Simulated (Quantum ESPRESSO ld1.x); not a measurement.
The numbers below are computed, except where a source is named.
All-electron atom: Fm2+ in [Rn] 5f12. Level of theory: Dirac Kohn-Sham, PBEsol, spin-unpolarised, spherical densities, point nucleus; open shells are shared between the two j in proportion to 2j + 1 (ld1.x of Quantum ESPRESSO 7.5).

Radial electron density D(r) = 4 pi r^2 rho(r):

r (bohr)  D(r) (e/bohr)
0.00121           46.69
0.001409          55.19
0.001627          64.28
0.001894          74.95
0.002187          85.99
0.002546          98.43
0.002941          110.7
0.003396          122.9
0.003953          135.4
0.004566          145.9
0.005315          155.0
0.006139          160.9
0.007089          163.7
0.008253          162.9
0.009531          159.0
0.0111            152.6
0.01281           146.3
0.0148            142.0
0.01723           142.0
0.0199            148.1
0.02316           160.6
0.02675           175.8
0.03114           190.4
0.03597           197.3
0.04154           194.4
0.04836           182.0
0.05585           168.1
0.06501           161.0
0.07508           167.1
0.08671           182.5
0.1009            195.0
0.1166            190.3
0.1357            166.3
0.1567            139.6
0.1825            127.1
0.2107            134.5
0.2434            145.6
0.2833            140.2
0.3272            114.3
0.3809            80.40
0.4399            59.22
0.5081            52.32
0.5915            51.34
0.6831            47.63
0.7952            39.33
0.9184            30.61
1.061             23.47
1.235             17.71
1.426             13.12
1.66              8.810
1.917             5.424
2.232             2.839
2.578             1.333
2.977            0.5403
3.465            0.1761
4.002           0.05139
4.659           0.01153
5.381          0.002304

D(r) has 4 maxima, at r = 0.00738, 0.0371, 0.105, 0.253 bohr, and minima at 0.0160, 0.0655, 0.184 bohr, inside which lie 2.13, 10.81, 30.33 electrons.

The calculation behind this needed 0.89 s of wall time on one thread (processor not recorded).
